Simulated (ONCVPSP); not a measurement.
# Building the ONCV potential for nickel (Ni) (Wu-Cohen, scalar-relativistic).

| Quantity | Value |
| --- | --- |
| Element | Ni (Z = 28) |
| Generator | ONCVPSP 4.0.1 |
| Type | optimised norm-conserving Vanderbilt (ONCV) |
| Functional | Wu-Cohen |
| Relativity | scalar-relativistic |
| Frozen core | [Ar] |
| Valence charge | 10 |
| Reference configuration | 3d9 4s1 |
| Partial waves | 4s: rc 1.80 bohr, ncon 4, nbas 7, qcut 4.2 1/bohr, 1 projector; p scattering state at 0.19 Ha: rc 1.70 bohr, ncon 3, nbas 7, qcut 4.6 1/bohr, 1 projector; 3d: rc 0.80 bohr, ncon 5, nbas 8, qcut 14 1/bohr, 2 projectors, debl 3.7 Ha |
| Local potential | polynomial inside 0.80 bohr (lpopt 1, dvloc0 0 Ha) |
| Core correction | Teter function, fcfact 5.25, rcfact 1.45 |

All-electron outer shells of the reference configuration (Wu-Cohen, scalar-relativistic, ld1.x):

```csv
shell,level (eV),outermost node (bohr),outermost maximum (bohr)
3p,-66.38,0.27,0.65
3d,-4.67,–,0.63
4s,-4.49,0.93,2.35
```

**Question.** Estimate the cutoffs (Ha) at which the residual kinetic energy of the hardest occupied pseudo-wave falls to 1 and 0.1 mHa per electron.

**Answer.** 293 Ha and 354 Ha.

**Question.** Does the potential have ghost states?

**Answer.** Ghosts flagged at negative energy: s at -166.9 eV, p at -6.8 eV; no localised positive-energy state flagged. A true bound ghost makes a file unfit for plane-wave use.

**Question.** Which valence shell sets the plane-wave cutoff?

**Answer.** 3d: 293 Ha for 1 mHa per electron, against 5 Ha for 4s.

Its largest configuration-test error is -112 meV (3d8 4s2). 1 of 4 tests not solved or not reliable.

Time and hardware: the ONCVPSP run behind this took 4.8 s of wall time on one thread (processor not recorded).
